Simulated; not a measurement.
Input:

```yaml
crystal:
  periodic: [false, false, false]
  atoms:
    - { symbol: Ge, position_ang: [0.0, 0.0, 0.0] }
    - { symbol: F, position_ang: [0.0, 0.0, 2.03] }
    - { symbol: H, position_ang: [1.4616, 0.0, -0.5162] }
    - { symbol: H, position_ang: [-0.73, 1.2648, -0.5162] }
    - { symbol: H, position_ang: [-0.73, -1.2648, -0.5162] }
    - { symbol: H, position_ang: [-1.7556, 0.0, 0.5833] }
    - { symbol: H, position_ang: [-1.3158, 0.0, 1.5287] }
basis:
  gaussian: { orbitals: def2-SVP }
hamiltonian:
  xc: b3lyp
  dispersion: d4
relax:
  f_tol: 0.15
  max_steps: 25
  restrain:
    - { distance: [0, 5], at: 1.55, k: 30.0 }
    - { distance: [6, 1], at: 0.92, k: 30.0 }
    - { distance: [0, 1], at: 2.88, k: 30.0 }
    - { distance: [6, 5], at: 1.86, k: 30.0 }
```

Launched with:

```bash
$ dft run input.yaml --threads 2 --pin off --max-ram 3072MiB --backend cpu --events-out ev --progress --plain --runs-dir out
```

Hardware: 2 threads of Intel(R) Xeon(R) Platinum 8259CL CPU @ 2.50GHz (Skylake/Cascade Lake), with other jobs on the host.

Q: Roughly how long does this run take, and how much memory?

A: 20 s, with a peak of 0.15 GiB, for 8 ionic steps.
